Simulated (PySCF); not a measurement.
Cost of one run: shielding job, `O1B(OC[C@@H]1[SiH2]C)C`.

Method: GIAO PBE0/pcSseg-1 NMR shielding, non-relativistic, gas phase (PySCF 2.14.0, density-fitted response routines). Geometry: GFN2-xTB. Work: shieldings, ring-centre shieldings, charges and field gradients, density fitting. The input is one job of a driver script: a line of settings, then coordinates in Å.

Command:
```bash
OMP_NUM_THREADS=1 python probes_run.py task.json out
```

Input:
```
{"job": {"kind": "nmr", "xc": "PBE0", "basis": "pcSseg-1"}, "charge": 0, "multiplicity": 1}
C     -1.902179     0.639501     1.162855
Si    -1.900945    -0.955503     0.138510
C     -0.257869    -1.036365    -0.836288
C      0.036872     0.159894    -1.768023
O      1.124612     0.835347    -1.172833
B      1.525883     0.141472    -0.063027
C      2.735893     0.582652     0.854699
O      0.769159    -0.966048     0.159623
H     -1.064565     0.647813     1.856047
H     -1.813689     1.520734     0.531639
H     -2.815925     0.739809     1.741906
H     -1.957057    -2.136679     1.002708
H     -3.000024    -0.961309    -0.839610
H     -0.127832    -1.982509    -1.371360
H     -0.807158     0.853580    -1.848386
H      0.325823    -0.157421    -2.776622
H      3.680180     0.451959     0.332340
H      2.662508     1.633654     1.119580
H      2.776507    -0.001331     1.768779
```

Hardware: Arm Neoverse V1, one thread, shared host with 32 logical CPUs at a one-minute load of 20. PySCF's memory limit was set to 1040 MB.

Q: How large is the basis?

A: 198 functions for 70 electrons, with 1045 fitting functions; the fitted three-index integrals, 1045 × 198 × 199/2 numbers of 8 bytes, come to 160 MiB.

Q: What wall time should be expected on this hardware?

A: About 38 s. The SCF took 13 cycles.

Q: Estimate the peak memory.

A: About 0.88 GiB. Peak memory is the resident size of the whole Python process, interpreter and libraries included.

Q: At this speed, how long would 500 such jobs take on 96 cores, one job a core?

A: 500/96 gives 6 rounds of 38 s, about 3.8 min of wall time and 5.3 core-hours, if the jobs don't slow each other.

The SCF part of the output:
```
coarse grid: 16048 points
cycle   1  E = -623.1837435873  dE =  9.290e-01  |g| = 8.276e-01  |ddm| = 3.775e+00
cycle   2  E = -623.0650566918  dE =  1.187e-01  |g| = 1.159e+00  |ddm| = 1.397e+00
cycle   3  E = -623.3151238189  dE = -2.501e-01  |g| = 1.018e-01  |ddm| = 8.882e-01
cycle   4  E = -623.3169621414  dE = -1.838e-03  |g| = 3.751e-02  |ddm| = 8.272e-02
cycle   5  E = -623.3172721349  dE = -3.100e-04  |g| = 9.243e-03  |ddm| = 3.108e-02
cycle   6  E = -623.3172848445  dE = -1.271e-05  |g| = 4.575e-03  |ddm| = 8.547e-03
cycle   7  E = -623.3172886015  dE = -3.757e-06  |g| = 4.715e-04  |ddm| = 3.026e-03
final grid: 149480 points
cycle   8  E = -623.3835529628  dE = -3.644e-05  |g| = 1.282e-02  |ddm| = 2.576e-02
cycle   9  E = -623.3835231564  dE =  2.981e-05  |g| = 1.816e-02  |ddm| = 1.799e-02
cycle  10  E = -623.3835851667  dE = -6.201e-05  |g| = 1.293e-03  |ddm| = 1.070e-02
cycle  11  E = -623.3835855174  dE = -3.508e-07  |g| = 1.809e-04  |ddm| = 1.095e-03
cycle  12  E = -623.3835855243  dE = -6.839e-09  |g| = 5.987e-05  |ddm| = 2.039e-04
cycle  13  E = -623.3835855249  dE = -6.496e-10  |g| = 3.002e-05  |ddm| = 6.476e-05
converged SCF energy = -623.3835855249
```

On the final grid dE counts from the start density on that grid.

The host was shared with other jobs, so the times are rough.
